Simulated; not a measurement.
Reaction (substitution at a C–O bond): `COCCO` + `O=CO` → `COCCOC=O` + H₂O

Isolated molecules relaxed with PBE0-D4/def2-TZVP; ΔE leaves out vibrations. CBS: MP2 limit from def2 TZ/QZ plus the TZ coupled-cluster correction, frozen cores. This one scheme is used for every species. One conformer a species, not always the lowest.

```csv
species,MP2/CBS(def2) energy (Eh)
`COCCO`,-269.21629
`O=CO`,-189.57179
`COCCOC=O`,-382.42506
H₂O,-76.36589
```

**Question.** Work out ΔE.

**Answer.** ΔE = (-382.42506) + (-76.36589) − (-269.21629) − (-189.57179) = -0.00287 Eh = -0.08 eV. CCSD(T)/CBS gives -0.06 eV.

Largest T1 diagnostic among the species: 0.016.

The D4 term adds −0.10 eV with B3LYP and −0.06 eV with PBE0; it sums over pairs of atoms, weighted by their polarisabilities, and B3LYP, whose exchange is more repulsive, gets the larger term. In def2-TZVPP, CCSD(T) changes the Hartree–Fock value by −0.15 eV (the triples alone add −0.03 eV) and MP2 changes it by −0.16 eV.

B3LYP here is the variant with VWN-RPA as its local correlation; programs differ in this.

Wall-clock times of runs on species here: PBE0-D4/def2-TZVP vibrational analysis (2 runs), 0.8 to 51 s each. They ran on 2 threads of AMD EPYC (where recorded). Some shared hosts; development build.
